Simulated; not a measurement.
Ionisation ladder of scandium, from Sc I to Sc XXI. Each ion is in the ground configuration listed by NIST, and IE = E(next ion) - E(this ion), with E = 0 for the bare nucleus. Calculated with a radial shooting solver on a logarithmic mesh with Libxc functionals: scalar-relativistic Kohn-Sham, PBE, spin-unpolarised, spherical densities, point nucleus.

| species | configuration | E (hartree) | IE, Delta-SCF (eV) | <r> HOMO (bohr) | IE, NIST (eV) | kind | error (eV) |
|---|---|---|---|---|---|---|---|
| Sc I | [Ar] 3d1 4s2 | -764.05640 | 6.897 | 1.87 | 6.561 | exp. | +0.335 |
| Sc II | [Ar] 3d1 4s1 | -763.80295 | 12.768 | 3.37 | 12.800 | exp. | -0.032 |
| Sc III | [Ar] 3d1 | -763.33374 | 24.870 | 1.57 | 24.757 | exp. | +0.113 |
| Sc IV | [Ar] | -762.41979 | 73.894 | 1.13 | 73.489 | exp. | +0.405 |
| Sc V | [Ne] 3s2 3p5 | -759.70424 | 93.208 | 1.09 | 91.95 | semi-emp. | +1.258 |
| Sc VI | [Ne] 3s2 3p4 | -756.27889 | 113.53 | 1.05 | 110.68 | semi-emp. | +2.8 |
| Sc VII | [Ne] 3s2 3p3 | -752.10691 | 134.75 | 1.02 | 138.0 | semi-emp. | -3.2 |
| Sc VIII | [Ne] 3s2 3p2 | -747.15481 | 156.79 | 0.992 | 158.1 | semi-emp. | -1.3 |
| Sc IX | [Ne] 3s2 3p1 | -741.39274 | 179.52 | 0.965 | 180.0 | exp. | -0.5 |
| Sc X | [Ne] 3s2 | -734.79550 | 226.45 | 0.927 | 225.18 | semi-emp. | +1.3 |
| Sc XI | [Ne] 3s1 | -726.47378 | 250.11 | 0.908 | 249.80 | semi-emp. | +0.3 |
| Sc XII | [Ne] | -717.28234 | 689.31 | 0.301 | 687.4 | exp. | +1.9 |
| Sc XIII | [He] 2s2 2p5 | -691.95071 | 764.26 | 0.294 | 758 | semi-emp. | +6.6 |
| Sc XIV | [He] 2s2 2p4 | -663.86465 | 841.80 | 0.287 | 833 | semi-emp. | +8.6 |
| Sc XV | [He] 2s2 2p3 | -632.92912 | 921.76 | 0.280 | 927 | semi-emp. | -4.7 |
| Sc XVI | [He] 2s2 2p2 | -599.05494 | 1003.9 | 0.274 | 1008.6 | semi-emp. | -4.7 |
| Sc XVII | [He] 2s2 2p1 | -562.16116 | 1088.0 | 0.268 | 1093.5 | semi-emp. | -5.5 |
| Sc XVIII | [He] 2s2 | -522.17877 | 1215.3 | 0.306 | 1213.1 | semi-emp. | +2.2 |
| Sc XIX | [He] 2s1 | -477.51800 | 1285.2 | 0.302 | 1288.0 | theory | -2.8 |
| Sc XX | [He] | -430.28789 | 5706.0 | 0.0723 | 5674.9 | theory | +31.1 |
| Sc XXI | 1s1 | -220.59584 | 6002.7 | 0.0712 | 6033.8 | theory | -31.0 |

Reference values: NIST Atomic Spectra Database (exp. = measured, semi-emp. = semi-empirical, theory = theoretical value adopted there). Errors are taken from the NIST values before rounding. The ionisation energy per charge of the ion left behind rises most, in proportion, at Sc XX ([He]), from 67.642 to 285.30 eV. Against the entries that are not theoretical the mean signed error is +0.4 % and the largest +5.1 %. Spin polarisation and multiplet splitting are left out, so open shells lie too high by an amount that depends on their filling.

Beside tabulated values, note that spin-unpolarised runs miss the spin-polarisation part of the exchange energy of open shells.

Cost: 21 timed runs behind this took 0.02 to 5.6 s of wall time each (median 0.07 s), on one thread (processor not recorded).
